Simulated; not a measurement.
Relaxation path of C4H8Si (drawn as [CH][C@@]1(C)C[SiH2]1). Method: PBE0/def2-TZVP, restricted.

SMILES: [CH][C@@]1(C)C[SiH2]1
```xyz
13

C      1.2348     0.6538    -0.5090
C      0.6417    -0.7561     1.6000
C     -0.5925    -1.1386    -0.5820
Si    -1.5834     0.3225     0.1239
C      0.2242    -0.2118     0.2429
H      2.1537     0.0635    -0.7081
H      0.8271     1.0147    -1.4779
H      1.5017     1.5356     0.1104
H      0.8366     0.0816     2.3019
H     -0.8460    -2.1122    -0.1110
H     -0.4368    -1.0793    -1.6801
H     -1.7030     1.5181    -0.7240
H     -2.2582     0.1083     1.4129
```
Charge 0, spin multiplicity 1.

Energy above the end point at the optimiser's evaluations (trial steps that it rejected included):

```
evaluation | kcal/mol
        1 | ############################## 100.47
        3 | ###################### 75.18
        4 | ################### 64.64
        6 | ########## 32.41
        8 | #### 13.27
       10 | ## 5.45
       11 | # 3.24
       13 |  0.52
       15 |  0.02
       17 |  0.00
       18 |  0.00
       20 |  0.00
```

Distances along the way (Å):

```
evaluation  Si4–C5  C2–Si4
----------  ------  ------
1             1.89    2.88
4             1.98    2.32
8             2.19    1.82
12            2.29    1.84
16            2.31    1.83
20            2.30    1.84
```

Outcome: it rearranges (lost Si4–C5; formed C2–Si4), SMILES CC1=C[SiH2]C1; minimum (Cs).
